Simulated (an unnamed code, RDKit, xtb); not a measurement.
Molecule: C4H8O, net charge 0, singlet state. SMILES: CC(C=O)C

Atoms: C1, C2, C3, C4, O5, H6, H7, H8, H9, H10, H11, H12, H13. Bonds: C1-C2, C1-H6, C1-H7, C1-H8, C2-C3, C2-C4, C2-H9, C3-H10, C3-H11, C3-H12, C4-O5, C4-H13.

Optimised bond lengths (Å) and angles (degrees) at several levels: GFN-FF with xtb; MMFF94 with RDKit; UFF with RDKit; GFN1-xTB with xtb; GFN2-xTB with xtb; B3LYP-D3(BJ)/def2-TZVP with the unnamed code. In the B3LYP structure the C=O bond eclipses C1-C2; the GFN-FF optimisation, started from it, ended in another rotamer, with O5 between the two methyl groups. The UFF optimisation also left the B3LYP rotamer and ended with the two methyl groups equivalent.

```
coordinate  GFN-FF  MMFF94    UFF  GFN1-xTB  GFN2-xTB  B3LYP-D3(BJ)/def2-TZVP
----------  ------  ------  -----  --------  --------  ----------------------
C1-C2        1.525   1.524  1.532     1.529         …                   1.522
C1-H6        1.090   1.096  1.111     1.090         …                   1.091
C1-H7        1.090   1.095  1.111     1.090         …                   1.090
C2-C3        1.525   1.524  1.532     1.533         …                   1.536
C2-C4        1.499   1.517  1.505     1.512         …                   1.511
C2-H9        1.104   1.096  1.112     1.099         …                   1.099
C3-H11       1.090   1.096  1.111     1.091         …                   1.092
C4-O5        1.194   1.227  1.222     1.198         …                   1.203
C2-C1-H6     110.1   111.4  110.8     110.2         …                   110.6
C2-C1-H7     111.3   110.9  110.1     109.7         …                   111.3
C2-C1-H8     111.8   110.9  110.1     110.5         …                   110.5
H6-C1-H7     107.3   107.5  108.9     108.3         …                   107.4
H6-C1-H8     108.0   108.2  108.8     109.0         …                   108.3
```

Problem. Complete the blanks.

Solution. 
- C1-C2, GFN2-xTB: 1.525
- C1-H6, GFN2-xTB: 1.087
- C1-H7, GFN2-xTB: 1.087
- C2-C3, GFN2-xTB: 1.530
- C2-C4, GFN2-xTB: 1.507
- C2-H9, GFN2-xTB: 1.099
- C3-H11, GFN2-xTB: 1.088
- C4-O5, GFN2-xTB: 1.198
- C2-C1-H6, GFN2-xTB: 110.1
- C2-C1-H7, GFN2-xTB: 110.2
- C2-C1-H8, GFN2-xTB: 110.6
- H6-C1-H7, GFN2-xTB: 108.1
- H6-C1-H8, GFN2-xTB: 108.8
